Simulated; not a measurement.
The numbers below are computed, except where a source is named.
Rb, configuration [Kr] 5s1 (the NIST ground configuration). Level of theory: scalar-relativistic Kohn-Sham, PBE, spin-unpolarised, spherical densities, finite nucleus; Fermi nuclear charge, rms radius 4.2036 fm (a radial shooting solver on a logarithmic mesh with Libxc functionals).

Unscreened Slater integrals over Kohn-Sham orbitals (eV). Empty in this configuration: 5p.

F0(5s,5s): 4.6874
F0(5s,4p): 6.0219
G1(5s,4p): 0.36504
F0(5s,4s): 6.0922
G0(5s,4s): 0.19535
F0(5s,3d): 6.3386
G2(5s,3d): 0.092606
F0(5s,5p): 3.7420
G1(5s,5p): 2.1336
F0(4p,4p): 14.251
F2(4p,4p): 7.4092
F0(4p,4s): 15.380
G1(4p,4s): 10.199
F0(4p,3d): 18.678
F2(4p,3d): 3.8504
G1(4p,3d): 1.2443
G3(4p,3d): 1.1635
F0(4p,5p): 4.2400
F2(4p,5p): 0.57400
G0(4p,5p): 0.11141
G2(4p,5p): 0.13356
F0(4s,4s): 16.845
F0(4s,3d): 21.553
G2(4s,3d): 1.7666
F0(4s,5p): 4.2700
G1(4s,5p): 0.16600
F0(3d,3d): 47.412
F2(3d,3d): 22.910
F4(3d,3d): 14.458
F0(3d,5p): 4.3714
F2(3d,5p): 0.15004
G1(3d,5p): 0.038563
G3(3d,5p): 0.036912
F0(5p,5p): 3.2404
F2(5p,5p): 1.7023

Timing: the calculation behind this took 0.16 s (wall time) on one thread of Arm Neoverse N1. The host was shared with other jobs, which can slow a run.
